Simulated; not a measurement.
The numbers below are computed, except where a source is named.
Spin polarisation of the 6d3 shell in Db. Start: [Rn] 5f14 6d(up 1.5, down 1.5) 7s2; electrons of 6d are moved from spin down to spin up, other shells keep equal spins. Level of theory: non-relativistic Kohn-Sham, PBE, spin-polarised, spherical densities, point nucleus (a radial shooting solver on a logarithmic mesh with Libxc functionals).

moment (Bohr magnetons)  E - E(0) (eV)  e(6d up) (eV)  e(6d down) (eV)  7s down minus up (eV)  6p down minus up (eV)  5f down minus up (eV)
0                                0.000         -5.336           -5.336                  0.000                  0.000                  0.000
0.75                            -0.076         -5.528           -5.124                  0.191                  0.351                  0.065
1.5                             -0.303         -5.701           -4.895                  0.382                  0.702                  0.129
2.25                            -0.681         -5.855           -4.646                  0.572                  1.054                  0.194
3                               -1.209         -5.988           -4.381                  0.760                  1.406                  0.258

At moment 3 the spin-polarisation energy is -1.209 eV and the 6d exchange splitting 1.607 eV, that is 0.536 eV per Bohr magneton; E = -I m^2/4 would give I = 0.537 eV.

Run times: 5 timed runs behind this took 0.22 to 0.23 s of wall time each (median 0.22 s), on one thread (processor not recorded).
